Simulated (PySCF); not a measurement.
Isomers of C9H11P, one GFN2-xTB conformer each. Single-point energies are computed at PBE0/pcSseg-1 (PySCF, gas phase, no added dispersion term), electronic only.

Question: Rank them by PBE0/pcSseg-1 energy, lowest first (kJ/mol).
A. `[CH2:1]=[CH:2][c:3]1[cH:4][pH:5][c:6]([CH3:7])[c:8]1[CH:9]=[CH2:10]` with C1–C2–C3–C4 -32°, C6–C8–C9–C10 142°
B. `[CH3:1][c:2]1[cH:3][cH:4][cH:5][c:6]([P:7]2[CH2:8][CH2:9]2)[cH:10]1` with C5–C6–P7–C8 68°
C. `[CH3:1]/[CH:2]=[P:3]/[c:4]1[cH:5][cH:6][cH:7][cH:8][c:9]1[CH3:10]` with C2–P3–C4–C5 52°
D. `[CH2:1]=[CH:2][P:3]([CH3:4])[c:5]1[cH:6][cH:7][cH:8][cH:9][cH:10]1` with C1–C2–P3–C4 -28°, C2–P3–C5–C6 -145°
E. `[CH3:1]/[CH:2]=[P:3]/[c:4]1[cH:5][cH:6][c:7]([CH3:8])[cH:9][cH:10]1` with C2–P3–C4–C5 46°
F. `[CH3:1][P:2]1[CH2:3][c:4]2[cH:5][cH:6][cH:7][cH:8][c:9]2[CH2:10]1` with C1–P2–C3–C4 73°, P2–C3–C4–C5 -162°, C8–C9–C10–P2 162°, C1–P2–C10–C9 -73°
G. `[CH3:1][P:2]1[CH2:3][CH2:4][c:5]2[cH:6][cH:7][cH:8][cH:9][c:10]21` with C1–P2–C3–C4 75°, P2–C3–C4–C5 25°, C3–C4–C5–C6 164°, C1–P2–C10–C9 93°

Answer: F (0.0), G (6.8), B (96.0), E (106.9), C (111.9), D (116.1), A (255.3).

Neighbours about 10 kJ/mol apart or less (CP1Cc2ccccc2C1 and CP1CCc2ccccc21; C/C=P/c1ccc(C)cc1 and C/C=P/c1ccccc1C; C/C=P/c1ccccc1C and C=CP(C)c1ccccc1) can change places with a better method, another conformer or zero-point energy. GFN2-xTB itself gives, in the same order: 0.0, 10.2, 107.1, 127.9, 127.1, 160.6, 252.7. Both levels put the same isomer lowest; measured from each level's own lowest isomer, the values differ by up to 44.5 kJ/mol (C=CP(C)c1ccccc1: 160.6 against 116.1).

Question: Which frontier levels, dipoles and rotational constants go with these structures?

Answer: 
| SMILES | HOMO (eV, PBE0/pcSseg-1) | LUMO (eV) | dipole (D) | A, B, C (MHz) |
| --- | --- | --- | --- | --- |
| CP1Cc2ccccc2C1 | -6.67 | -0.26 | 0.98 | 2476, 869.2, 760.1 |
| CP1CCc2ccccc21 | -6.48 | -0.38 | 1.52 | 2156, 985.2, 776.2 |
| Cc1cccc(P2CC2)c1 | -6.69 | -0.45 | 1.54 | 2337, 746.3, 625.9 |
| C/C=P/c1ccc(C)cc1 | -6.51 | -1.43 | 1.66 | 3568, 543.0, 491.4 |
| C/C=P/c1ccccc1C | -6.65 | -1.45 | 1.15 | 2162, 753.8, 594.4 |
| C=CP(C)c1ccccc1 | -6.53 | -0.57 | 1.32 | 2387, 736.2, 656.0 |
| C=Cc1c[pH]c(C)c1C=C | -6.18 | -1.48 | 0.99 | 1523, 1056, 640.8 |

Cost: 7 timed runs behind this (PBE0/pcSseg-1 NMR shielding; inputs of 21 atoms) needed 45 s to 2.9 min of wall time each (median 2.1 min), on one thread of Arm Neoverse V1 or Intel Xeon 6975P-C (where recorded). Some hosts were shared with other jobs, which can slow a run.
